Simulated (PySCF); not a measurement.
Several orderings of computed values.

Species are written as SMILES; each is one conformer at its optimised geometry, gas phase, non-relativistic unless stated. Electronic properties by PySCF.

Dipoles, sizes and rotational constants follow the conformer. The torsions of the flexible species, by atom-mapped SMILES:
- `[CH3:1][CH2:2][CH2:3][C:4](=[O:5])[C@@H:6]([CH3:7])[S-:8]`: C1–C2–C3–C4 174°, C2–C3–C4–O5 -49°, C3–C4–C6–C7 161°
- `[CH3:1][O:2][SiH2:3]/[CH:4]=[C:5](/[O:6][SiH3:7])[SiH2:8][Cl:9]`: C1–O2–Si3–C4 173°, O2–Si3–C4–C5 -6°, C4–C5–O6–Si7 3°, C4–C5–Si8–Cl9 -69°
- `[N:1]#[C:2][Si@:3]([NH2:4])([PH2:5])[n:6]1[cH:7][cH:8][n:9][cH:10]1`: C2–Si3–N6–C7 147°, H–N4–Si3–C2 65°, H–N4–Si3–C2 -85°, H–P5–Si3–C2 43°, H–P5–Si3–C2 -50°
- `[CH2:1]=[C:2]([CH3:3])[O:4][Si@H:5]([O:6][SiH3:7])[SiH2:8][Cl:9]`: C1–C2–O4–Si5 -8°, C2–O4–Si5–O6 -50°, O4–Si5–O6–Si7 -33°, O4–Si5–Si8–Cl9 -154°
- `[NH2:1][CH2:2][c:3]1[cH:4][c:5]2[o:6][cH:7][cH:8][c:9]2[s:10]1`: N1–C2–C3–C4 -89°, H–N1–C2–C3 58°, H–N1–C2–C3 -61°
- `[CH3:1][CH2:2][c:3]1[n:4][cH:5][cH:6][n:7]1[SiH3:8]`: C1–C2–C3–N4 -105°
- `[CH2:1]=[C:2]([CH:3]=[O:4])[CH2:5][C:6]#[C:7][C:8]([NH2:9])=[S:10]`: C1–C2–C3–O4 -179°, C1–C2–C5–C6 116°, H–N9–C8–C7 180°, H–N9–C8–C7 0°
- `[CH2:1]=[N:2]/[CH:3]=[CH:4]\[O:5][CH:6]([F:7])[F:8]`: C1–N2–C3–C4 180°, C3–C4–O5–C6 -3°, C4–O5–C6–F7 164°
- `[CH:1]#[C:2][CH2:3][NH:4][CH:5]=[O:6]`: C2–C3–N4–C5 -122°, C3–N4–C5–O6 -3°

The conformers of `O=P1(OC2CC2)OCCO1` aren't listed.

Question: Rank by smallest rotational constant, lowest first (GFN2-xTB).
A. `Clc1c[nH+]c[nH]1`
B. `Cc1cocn1`
C. `CO[SiH2]/C=C(/O[SiH3])[SiH2]Cl`
D. `CCCC(=O)[C@@H](C)[S-]`

Answer: C (0.406 GHz), D (0.867 GHz), A (1.691 GHz), B (2.635 GHz).

Question: Rank by dipole moment, lowest first (PBE0/pcSseg-1 at GFN2-xTB geometries).
A. `CO[SiH2]/C=C(/O[SiH3])[SiH2]Cl`
B. `[Si@@](n1cncc1)(P)(C#N)N`
C. `NCc1cc2occc2s1`
D. `C=C(C)O[Si@H](O[SiH3])[SiH2]Cl`
E. `CC1=NC=CO1`

Answer: C (1.21 D), E (1.38 D), A (2.03 D), D (2.65 D), B (4.83 D).

Question: Give the two extremes of that set in atomic units.

Answer: `NCc1cc2occc2s1`: 0.48 au; `N#C[Si@](N)(P)n1ccnc1`: 1.90 au.

Question: Rank by HOMO energy, highest first (PBE0/pcSseg-1 at GFN2-xTB geometries).
A. `c1cn(c(n1)CC)[SiH3]`
B. `NCc1cc2occc2s1`
C. `Cc1ncco1`
D. `O=P1(OC2CC2)OCCO1`

Answer: B (-6.07 eV), A (-6.45 eV), C (-6.98 eV), D (-7.91 eV).

Question: By how much do the two ends of that ranking differ?

Answer: By 1.84 eV, between `NCc1cc2occc2s1` and `O=P1(OC2CC2)OCCO1`.

Question: Rank by HOMO–LUMO gap, highest first (PBE0/pcSseg-1 at GFN2-xTB geometries).
A. `N#C[Si@](N)(P)n1ccnc1`
B. `C#CCNC=O`
C. `C=N/C=C\OC(F)F`
D. `C(#CCC(=C)C=O)C(=S)N`
E. `O=P1(OC2CC2)OCCO1`
F. `Cc1ncco1`
G. `NCc1cc2occc2s1`
H. `O(C)[SiH2]/C=C(\[SiH2]Cl)O[SiH3]`

Answer: E (8.88 eV), B (8.02 eV), F (7.07 eV), H (6.49 eV), A (5.93 eV), C (5.74 eV), G (5.42 eV), D (3.83 eV).

Question: By how much do the two ends of that ranking differ?

Answer: By 5.05 eV, between `O=P1(OC2CC2)OCCO1` and `C=C(C=O)CC#CC(N)=S`.

Cost: 13 timed runs behind this (PBE0/pcSseg-1 NMR shielding; inputs of 10 to 20 atoms) took 5.4 s to 3.2 min of wall time each (median 36 s), on one thread of various Arm Neoverse and Intel Xeon processors (where recorded). Some hosts were shared, so the times are rough.
